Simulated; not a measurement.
Nudged elastic band run: Cl$_{3}$FHOTi

Input file:

```yaml
crystal:
  periodic: [false, false, false]
  atoms:
    - { symbol: Ti, position_ang: [0.054557, -0.437366, 0.673885] }
    - { symbol: F, position_ang: [-0.472547, -1.829005, 1.577905] }
    - { symbol: Cl, position_ang: [2.197319, -0.534824, 0.268216] }
    - { symbol: Cl, position_ang: [-1.115405, 1.664637, 0.689821] }
    - { symbol: Cl, position_ang: [-0.872194, -0.860047, -1.294568] }
    - { symbol: O, position_ang: [0.213912, 0.652904, 2.352981] }
    - { symbol: H, position_ang: [-0.51774, 0.542603, 3.001259] }
magnetization:
  spin_polarized: true
  initial_magnetization: 1
basis:
  gaussian: { orbitals: def2-SVP }
hamiltonian:
  xc: pbe
neb:
  order_check: false
  images: 5
  f_tol: 0.05
  max_iterations: 60
  final_atoms:
    - { symbol: Ti, position_ang: [-0.38327048, -0.38470304, 0.72713878] }
    - { symbol: F, position_ang: [-0.87845084, -1.98173268, 1.20479935] }
    - { symbol: Cl, position_ang: [1.95649476, -0.93714079, 1.27510204] }
    - { symbol: Cl, position_ang: [-2.24485547, 0.71596337, 1.26457996] }
    - { symbol: Cl, position_ang: [-0.2459321, -0.24817366, -1.44394697] }
    - { symbol: O, position_ang: [0.59256201, 1.01673706, 1.63266962] }
    - { symbol: H, position_ang: [0.69135412, 1.01795174, 2.60915622] }
  initial_path:
    images:
      - { positions_ang: [[0.054557, -0.437366, 0.673885], [-0.472547, -1.829005, 1.577905], [2.197319, -0.534824, 0.268216], [-1.115405, 1.664637, 0.689821], [-0.872194, -0.860047, -1.294568], [0.213912, 0.652904, 2.352981], [-0.51774, 0.542603, 3.001259]] }
      - { positions_ang: [[0.08311644, -0.28111362, 0.45710593], [-0.34737888, -1.24221156, 1.74778593], [2.26525165, -0.49363611, 0.00104126], [-0.89386581, 1.84167698, 0.2149357], [-1.00056376, -1.0990223, -1.19983478], [0.05208173, 0.38787134, 2.77058019], [-0.67073937, 0.08533728, 3.27788477]] }
      - { positions_ang: [[0.11167588, -0.12486125, 0.24032686], [-0.22221075, -0.65541812, 1.91766686], [2.3331843, -0.45244822, -0.26613347], [-0.67232662, 2.01871696, -0.2599496], [-1.12893352, -1.3379976, -1.10510156], [-0.10974854, 0.12283867, 3.18817938], [-0.82373874, -0.37192844, 3.55451054]] }
      - { positions_ang: [[0.14023532, 0.03139113, 0.02354779], [-0.09704263, -0.06862468, 2.08754779], [2.40111695, -0.41126033, -0.53330821], [-0.45078744, 2.19575693, -0.7348349], [-1.25730327, -1.5769729, -1.01036835], [-0.27157881, -0.14219399, 3.60577857], [-0.97673811, -0.82919416, 3.8311363]] }
      - { positions_ang: [[-0.03426661, -0.10730693, 0.25807812], [-0.35751203, -0.70632734, 1.79329831], [2.25290955, -0.58655382, 0.06949521], [-1.04881011, 1.70249241, -0.06836328], [-0.92017955, -1.13403982, -1.15489456], [0.01646813, 0.24411636, 2.94807558], [-0.42070737, -0.21347886, 3.42380961]] }
      - { positions_ang: [[-0.20876855, -0.24600499, 0.49260845], [-0.61798143, -1.34403001, 1.49904883], [2.10470215, -0.7618473, 0.67229863], [-1.64683279, 1.20922789, 0.59810834], [-0.58305582, -0.69110674, -1.29942077], [0.30451507, 0.63042671, 2.2903726], [0.13532338, 0.40223644, 3.01648291]] }
      - { positions_ang: [[-0.38327048, -0.38470304, 0.72713878], [-0.87845084, -1.98173268, 1.20479935], [1.95649476, -0.93714079, 1.27510204], [-2.24485547, 0.71596337, 1.26457996], [-0.2459321, -0.24817366, -1.44394697], [0.59256201, 1.01673706, 1.63266962], [0.69135412, 1.01795174, 2.60915622]] }
```

Run as:

```bash
$ dft run input.yaml --threads 4 --pin off --max-ram 5120MiB --backend cpu --events-out ev --progress --plain --runs-dir out
```

Output, in part (warnings, iteration lines):

```
NEB end point (image 0): max|allowed force component| = 2.070e-2 eV/Å (the criterion of neb.relax_end_points is 1.000e-2)
NEB end point (image 6): max|allowed force component| = 1.990e-2 eV/Å (the criterion of neb.relax_end_points is 1.000e-2)
NEB iter   1: max|band force component| = 1.935e1 eV/Å  barrier→ = 5.7186 eV  barrier← = 5.8013 eV  Δτ_max = 0.2000 Å  (902 SCF iters)
NEB iter   2: max|band force component| = 6.540e0 eV/Å  barrier→ = 3.1055 eV  barrier← = 3.1882 eV  Δτ_max = 0.1932 Å  (235 SCF iters)
NEB iter   3: max|band force component| = 3.209e0 eV/Å  barrier→ = 1.8227 eV  barrier← = 1.9054 eV  Δτ_max = 0.1995 Å  (229 SCF iters)
NEB iter   4: max|band force component| = 4.156e0 eV/Å  barrier→ = 1.8139 eV  barrier← = 1.8967 eV  Δτ_max = 0.1011 Å  (218 SCF iters)
NEB iter   5: max|band force component| = 2.187e0 eV/Å  barrier→ = 1.6103 eV  barrier← = 1.6930 eV  Δτ_max = 0.2000 Å  (217 SCF iters)
NEB iter   6: max|band force component| = 1.788e0 eV/Å  barrier→ = 1.7292 eV  barrier← = 1.8119 eV  Δτ_max = 0.2000 Å  (243 SCF iters)
NEB iter   7: max|band force component| = 1.954e0 eV/Å  barrier→ = 2.1399 eV  barrier← = 2.2226 eV  Δτ_max = 0.1964 Å  (238 SCF iters)
NEB iter   8: max|band force component| = 2.657e0 eV/Å  barrier→ = 2.3577 eV  barrier← = 2.4405 eV  Δτ_max = 0.2000 Å  (261 SCF iters)
NEB iter   9: max|band force component| = 2.968e0 eV/Å  barrier→ = 2.4269 eV  barrier← = 2.5096 eV  Δτ_max = 0.2000 Å  (296 SCF iters)
NEB iter  10: max|band force component| = 2.485e0 eV/Å  barrier→ = 2.2302 eV  barrier← = 2.3129 eV  Δτ_max = 0.1988 Å  (259 SCF iters)
NEB iter  11: max|band force component| = 2.167e0 eV/Å  barrier→ = 1.8860 eV  barrier← = 1.9688 eV  Δτ_max = 0.2000 Å  (226 SCF iters)
NEB iter  12: max|band force component| = 1.856e0 eV/Å  barrier→ = 1.5175 eV  barrier← = 1.6003 eV  Δτ_max = 0.2000 Å  (235 SCF iters)
NEB iter  13: max|band force component| = 1.569e0 eV/Å  barrier→ = 1.2214 eV  barrier← = 1.3041 eV  Δτ_max = 0.1972 Å  (238 SCF iters)
NEB iter  14: max|band force component| = 1.484e0 eV/Å  barrier→ = 1.1071 eV  barrier← = 1.1899 eV  Δτ_max = 0.2000 Å  (246 SCF iters)
NEB iter  15: max|band force component| = 8.099e-1 eV/Å  barrier→ = 0.8628 eV  barrier← = 0.9456 eV  Δτ_max = 0.1972 Å  (230 SCF iters)
NEB iter  16: max|band force component| = 9.189e-1 eV/Å  barrier→ = 0.7503 eV  barrier← = 0.8330 eV  Δτ_max = 0.1008 Å  (219 SCF iters)
NEB iter  17: max|band force component| = 8.100e-1 eV/Å  barrier→ = 0.6339 eV  barrier← = 0.7166 eV  Δτ_max = 0.1009 Å  (205 SCF iters)
NEB iter  18: max|band force component| = 7.215e-1 eV/Å  barrier→ = 0.5083 eV  barrier← = 0.5910 eV  Δτ_max = 0.2000 Å  (197 SCF iters)
NEB iter  19: max|band force component| = 7.229e-1 eV/Å  barrier→ = 0.3403 eV  barrier← = 0.4230 eV  Δτ_max = 0.0996 Å  (204 SCF iters)
NEB iter  20: max|band force component| = 6.073e-1 eV/Å  barrier→ = 0.2699 eV  barrier← = 0.3526 eV  Δτ_max = 0.1009 Å  (184 SCF iters)
NEB iter  21: max|band force component| = 7.054e-1 eV/Å  barrier→ = 0.2076 eV  barrier← = 0.2903 eV  Δτ_max = 0.2000 Å  (177 SCF iters)
NEB iter  22: max|band force component| = 1.049e0 eV/Å  barrier→ = 0.1192 eV  barrier← = 0.2020 eV  Δτ_max = 0.1984 Å  (200 SCF iters)
NEB iter  23: max|band force component| = 1.439e0 eV/Å  barrier→ = 0.1044 eV  barrier← = 0.1872 eV  Δτ_max = 0.2000 Å  (200 SCF iters)
NEB iter  24: max|band force component| = 9.855e-1 eV/Å  barrier→ = 0.0776 eV  barrier← = 0.1603 eV  Δτ_max = 0.2000 Å  (207 SCF iters)
NEB iter  25: max|band force component| = 9.179e-1 eV/Å  barrier→ = 0.0536 eV  barrier← = 0.1363 eV  Δτ_max = 0.2000 Å  (202 SCF iters)
NEB iter  26: max|band force component| = 5.093e-1 eV/Å  barrier→ = 0.0369 eV  barrier← = 0.1196 eV  Δτ_max = 0.1964 Å  (208 SCF iters)
NEB iter  27: max|band force component| = 5.790e-1 eV/Å  barrier→ = 0.0865 eV  barrier← = 0.1692 eV  Δτ_max = 0.2000 Å  (201 SCF iters)
NEB iter  28: max|band force component| = 3.688e-1 eV/Å  barrier→ = 0.1336 eV  barrier← = 0.2163 eV  CI = image 2  Δτ_max = 0.2000 Å  (189 SCF iters)
NEB iter  29: max|band force component| = 2.675e-1 eV/Å  barrier→ = 0.1656 eV  barrier← = 0.2483 eV  CI = image 2  Δτ_max = 0.2000 Å  (200 SCF iters)
NEB iter  30: max|band force component| = 2.899e-1 eV/Å  barrier→ = 0.1949 eV  barrier← = 0.2776 eV  CI = image 2  Δτ_max = 0.1018 Å  (211 SCF iters)
NEB iter  31: max|band force component| = 2.335e-1 eV/Å  barrier→ = 0.1572 eV  barrier← = 0.2399 eV  CI = image 2  Δτ_max = 0.0997 Å  (184 SCF iters)
NEB iter  32: max|band force component| = 2.360e-1 eV/Å  barrier→ = 0.1978 eV  barrier← = 0.2805 eV  CI = image 2  Δτ_max = 0.0502 Å  (192 SCF iters)
NEB iter  33: max|band force component| = 2.622e-1 eV/Å  barrier→ = 0.2018 eV  barrier← = 0.2846 eV  CI = image 2  Δτ_max = 0.1006 Å  (184 SCF iters)
NEB iter  34: max|band force component| = 3.277e-1 eV/Å  barrier→ = 0.2270 eV  barrier← = 0.3097 eV  CI = image 2  Δτ_max = 0.1005 Å  (190 SCF iters)
NEB iter  35: max|band force component| = 4.675e-1 eV/Å  barrier→ = 0.2233 eV  barrier← = 0.3060 eV  CI = image 2  Δτ_max = 0.1006 Å  (188 SCF iters)
NEB iter  36: max|band force component| = 6.841e-1 eV/Å  barrier→ = 0.2148 eV  barrier← = 0.2975 eV  CI = image 2  Δτ_max = 0.2000 Å  (188 SCF iters)
NEB iter  37: max|band force component| = 9.389e-1 eV/Å  barrier→ = 0.1786 eV  barrier← = 0.2613 eV  CI = image 2  Δτ_max = 0.1987 Å  (202 SCF iters)
NEB iter  38: max|band force component| = 4.681e-1 eV/Å  barrier→ = 0.1161 eV  barrier← = 0.1988 eV  CI = image 2  Δτ_max = 0.2000 Å  (194 SCF iters)
NEB iter  39: max|band force component| = 4.852e-1 eV/Å  barrier→ = 0.1236 eV  barrier← = 0.2064 eV  CI = image 2  Δτ_max = 0.2000 Å  (203 SCF iters)
NEB iter  40: max|band force component| = 2.692e-1 eV/Å  barrier→ = 0.1364 eV  barrier← = 0.2192 eV  CI = image 2  Δτ_max = 0.1972 Å  (203 SCF iters)
NEB iter  41: max|band force component| = 2.245e-1 eV/Å  barrier→ = 0.1447 eV  barrier← = 0.2275 eV  CI = image 2  Δτ_max = 0.2000 Å  (207 SCF iters)
NEB iter  42: max|band force component| = 3.609e-1 eV/Å  barrier→ = 0.2241 eV  barrier← = 0.3068 eV  CI = image 2  Δτ_max = 0.1014 Å  (207 SCF iters)
NEB iter  43: max|band force component| = 5.140e-1 eV/Å  barrier→ = 0.2499 eV  barrier← = 0.3326 eV  CI = image 2  Δτ_max = 0.1990 Å  (188 SCF iters)
NEB iter  44: max|band force component| = 5.687e-1 eV/Å  barrier→ = 0.2579 eV  barrier← = 0.3406 eV  CI = image 2  Δτ_max = 0.1990 Å  (205 SCF iters)
NEB iter  45: max|band force component| = 2.832e-1 eV/Å  barrier→ = 0.2245 eV  barrier← = 0.3072 eV  CI = image 2  Δτ_max = 0.2000 Å  (201 SCF iters)
NEB iter  46: max|band force component| = 5.328e-1 eV/Å  barrier→ = 0.3011 eV  barrier← = 0.3838 eV  CI = image 2  Δτ_max = 0.1014 Å  (203 SCF iters)
NEB iter  47: max|band force component| = 7.463e-1 eV/Å  barrier→ = 0.3517 eV  barrier← = 0.4344 eV  CI = image 2  Δτ_max = 0.0499 Å  (192 SCF iters)
NEB iter  48: max|band force component| = 6.639e-1 eV/Å  barrier→ = 0.3053 eV  barrier← = 0.3880 eV  CI = image 2  Δτ_max = 0.1004 Å  (185 SCF iters)
NEB iter  49: max|band force component| = 6.908e-1 eV/Å  barrier→ = 0.3029 eV  barrier← = 0.3857 eV  CI = image 2  Δτ_max = 0.1976 Å  (194 SCF iters)
NEB iter  50: max|band force component| = 4.956e-1 eV/Å  barrier→ = 0.2729 eV  barrier← = 0.3556 eV  CI = image 2  Δτ_max = 0.0999 Å  (204 SCF iters)
NEB iter  51: max|band force component| = 5.141e-1 eV/Å  barrier→ = 0.3143 eV  barrier← = 0.3970 eV  CI = image 2  Δτ_max = 0.2000 Å  (192 SCF iters)
NEB iter  52: max|band force component| = 6.465e-1 eV/Å  barrier→ = 0.3057 eV  barrier← = 0.3885 eV  CI = image 2  Δτ_max = 0.2000 Å  (203 SCF iters)
NEB iter  53: max|band force component| = 4.845e-1 eV/Å  barrier→ = 0.2102 eV  barrier← = 0.2929 eV  CI = image 2  Δτ_max = 0.1986 Å  (199 SCF iters)
NEB iter  54: max|band force component| = 5.597e-1 eV/Å  barrier→ = 0.2131 eV  barrier← = 0.2958 eV  CI = image 2  Δτ_max = 0.1701 Å  (204 SCF iters)
NEB iter  55: max|band force component| = 2.385e-1 eV/Å  barrier→ = 0.2913 eV  barrier← = 0.3740 eV  CI = image 2  Δτ_max = 0.1988 Å  (205 SCF iters)
NEB iter  56: max|band force component| = 4.157e-1 eV/Å  barrier→ = 0.2850 eV  barrier← = 0.3677 eV  CI = image 2  Δτ_max = 0.1993 Å  (210 SCF iters)
NEB iter  57: max|band force component| = 5.188e-1 eV/Å  barrier→ = 0.2285 eV  barrier← = 0.3112 eV  CI = image 2  Δτ_max = 0.1775 Å  (201 SCF iters)
NEB iter  58: max|band force component| = 4.020e-1 eV/Å  barrier→ = 0.2123 eV  barrier← = 0.2950 eV  CI = image 2  Δτ_max = 0.2000 Å  (199 SCF iters)
NEB iter  59: max|band force component| = 2.682e-1 eV/Å  barrier→ = 0.2297 eV  barrier← = 0.3124 eV  CI = image 2  Δτ_max = 0.2000 Å  (199 SCF iters)
NEB iter  60: max|band force component| = 4.736e-1 eV/Å  barrier→ = 0.2992 eV  barrier← = 0.3819 eV  CI = image 2  Δτ_max = 0.1985 Å  (204 SCF iters)
Error: NEB band did not converge after 60 iterations: max|band force component| = 4.74e-1 eV/Å (threshold 5.0e-2); raise `neb.max_iterations` in a new run, which can start from the last band evaluated (`neb.initial_path`, with `crystal.atoms` and `neb.final_atoms` set to its first and last images), …
```

The run ended unconverged. The band didn't meet its force threshold, so its energies are provisional: the largest band force was still 0.47 eV/Å, and over the last iterations the top moved between 0.21 and 0.30 eV.

Final band:

| image | path coordinate (Å) | energy (kcal/mol) |
| --- | --- | --- |
| 0 | 0.00 | 0.0 |
| 1 | 0.67 | 2.5 |
| 2 | 1.33 | 6.9 |
| 3 | 2.82 | 0.2 |
| 4 | 4.10 | 0.6 |
| 5 | 5.39 | -0.3 |
| 6 | 6.68 | -1.9 |

The run took 17 min on 4 threads of Arm Neoverse V1 (shared host), peak memory 0.36 GiB.
